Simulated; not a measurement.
One start relaxed at several levels (unnamed code in def2-TZVP; PBE unrestricted, r2SCAN unrestricted, B3LYP (VWN5) unrestricted, PBE0 unrestricted): digermane, multiplicity 1.

```xyz
8

Ge    -1.1994     0.1078    -0.0442
Ge     1.1558    -0.1486     0.0320
H     -1.8350    -0.6767    -1.0912
H     -1.6120     1.5651    -0.2117
H     -1.8215    -0.3186     1.2630
H      1.6467    -1.4545     0.5256
H      1.8724     0.8938     0.8782
H      1.7930     0.0316    -1.3518
```
Charge 0, spin multiplicity 1.

Bonds are judged by distance (1.2 times the sum of covalent radii, 1.32 for bridging hydrogen, 1.5 where pieces are held stiffly; atoms across a flat four-ring of two O, N, S or halogen bridges, and doubly bridged s-block atoms, are not joined).

```tsv
level	first stationary point	lowering from it (kcal/mol)	final structure	point group	Ge–Ge bonds (Å)	Ge–H bonds (Å)	lowest mode (cm⁻¹)	rough cost (core-s, shared machine)
PBE	minimum	0.0	same bonds	D3d	2.435	1.547 to 1.548	101	200
r2SCAN	minimum	0.0	same bonds	D3d	2.413	1.534	110	300
B3LYP (VWN5)	minimum	0.0	same bonds	D3d	2.442	1.540	104	300
PBE0	minimum	0.0	same bonds	D3d	2.421	1.537	105	300
```

No other multiplicity that converged ends lower. At the end point <S²> = 0.00.
